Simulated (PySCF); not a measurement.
# Dy(amd)3 at several levels of theory

Computed with PySCF 2.14.0 (density fitting, no spin-orbit coupling) at the geometry relaxed with B3LYP:

```xyz
19
Dy(amd)3 (singlet in the valence; each metal's 4f electrons, 9 of them, lie in its core potential, out of spins and levels)
Dy    0.0000    0.0000    0.0000
N     2.1250    0.3842    1.0701
N     2.1250   -0.3842   -1.0701
C     2.8059    0.0000    0.0000
H     3.9157    0.0000    0.0000
H     2.6929    0.6632    1.8629
H     2.6929   -0.6632   -1.8629
N    -1.3952    1.6482    1.0701
N    -0.7297    2.0324   -1.0701
C    -1.4030    2.4300    0.0000
H    -1.9578    3.3911    0.0000
H    -1.9208    2.0005    1.8629
H    -0.7721    2.6637   -1.8629
N    -0.7298   -2.0324    1.0701
N    -1.3952   -1.6482   -1.0701
C    -1.4030   -2.4300    0.0000
H    -1.9578   -3.3910    0.0000
H    -0.7721   -2.6637    1.8629
H    -1.9208   -2.0005   -1.8629
```

| level | basis | state | HOMO (eV) | gap (eV) | charge on Dy1 (e) | population of f-type functions on Dy1 (polarisation alone where 4f lies in the core) | dipole about the centre of mass (D) | largest force component (eV/Å) |
| --- | --- | --- | --- | --- | --- | --- | --- | --- |
| B3LYP | Dy lcecp-1-SVP with ECP55, N def2-SVP, C def2-SVP, H def2-SVP | singlet | -5.74 | 5.98 | 0.91 | 0.05 | 0.00 | 0.01 |

In the lcecp rows the 4f levels are missing from HOMO and gap, and the state counts the valence alone.

Charges are Mulliken's, which hang on the basis. The relaxation used the grid (50, 194), these runs (75, 302) or, all-electron (x2c bases, spin-free X2C Hamiltonian), (99, 590).

Task: Order these levels, in the first row's basis, by the HOMO–LUMO gap they give here, smallest first.
A. CAM-B3LYP
B. PBE
C. r2SCAN
D. M06-L

Result: B (4.26 eV), C (4.72 eV), D (4.77 eV), A (8.89 eV).

Task: And their other results?

Result: 
```csv
level,state,HOMO (eV),gap (eV),charge on Dy1 (e),population of f-type functions on Dy1 (polarisation alone where 4f lies in the core),dipole about the centre of mass (D),largest force component (eV/Å)
PBE,singlet,-4.79,4.26,0.79,0.05,0.00,0.43
r2SCAN,singlet,-5.05,4.72,1.00,0.05,0.00,0.16
CAM-B3LYP,singlet,-7.28,8.89,0.93,0.06,0.00,0.30
M06-L,singlet,-5.04,4.77,1.20,0.05,0.02,0.11
```

In the first row's basis the gap widens with exact exchange: 4.3 to 4.8 eV for PBE, r2SCAN, M06-L (none); 6.0 eV for B3LYP (a fixed share); 8.9 eV for CAM-B3LYP (rising or full at long range).

An lcecp potential fixes the number of 4f electrons, so in runs with it no electron can move into or out of that shell.

Time and hardware: 5 timed runs behind this (inputs of 19 atoms) took 15 to 32 s of wall time each (median 26 s), on 4 threads of Arm Neoverse V1. The hosts were shared with other jobs, which can slow a run.
